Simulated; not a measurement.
Consider the substitution at a C–C bond: `CC[Si](O)(F)F` + `[OH][GeH2][OH]` → `C[O][GeH2][OH]` + `C[Si](O)(F)F`.

Calculated with an electronic-structure code (gas phase, PBE0-D4/def2-TZVP geometries, no zero-point term in ΔE). CCSD(T)/CBS adds triple-zeta CCSD(T) − MP2 to the extrapolated MP2 energy (def2 sets, frozen cores). Functionals use def2-TZVPP. For Ge outer-core shells are correlated without core-valence functions, which leaves a few kJ/mol of doubt a bond. Scalar relativity is left out up to krypton. One conformer a species, not always the lowest.

CCSD(T)/CBS gives +45.9 kJ/mol.

**Question.** Another level gave +48.6 kJ/mol. Which?
A. HF/def2-TZVPP
B. BHLYP-D4/def2-TZVPP
C. MP2/def2-TZVPP
D. CCSD(T)/def2-TZVPP

**Answer.** C. MP2/def2-TZVPP 48.6, CCSD(T)/def2-TZVPP 44.0, BHLYP-D4 39.6, HF/def2-TZVPP 33.9 kJ/mol.

Largest T1 diagnostic among the species: 0.012.

Leaving LDA and LC-ωPBE aside and taking each functional with its dispersion term where it has one, the values, not all of them listed here, spread over 7.0 kJ/mol, from BLYP-D4 to PBE-QIDH. At CCSD(T), def2-SVP lies −6.4 kJ/mol from the extrapolated value and def2-TZVPP −2.0 kJ/mol. In def2-TZVPP, CCSD(T) changes the Hartree–Fock value by +10.1 kJ/mol (the triples alone add +0.6 kJ/mol) and MP2 changes it by +14.7 kJ/mol.

CCSD(T)/CBS has its own doubt, a few kJ/mol and more with outer-core shells, so smaller differences from it don't rank the levels.

Wall times of runs on species here (7 to 12 atoms): BLYP-D4/def2-TZVPP single point (4 runs), 0.65 to 2.2 s each; BHLYP-D4/def2-TZVPP single point (4 runs), 0.9 to 3.7 s each; PBE0-D4/def2-TZVP relaxation (4 runs), 13 to 30 s each; PBE0-D4/def2-TZVP vibrational analysis (4 runs), 27 s to 3.2 min each. They ran on 2 to 4 threads of AMD EPYC 7B13 or Arm Neoverse V2 (where recorded). Some hosts were shared, so the times are rough. The program was a development build.
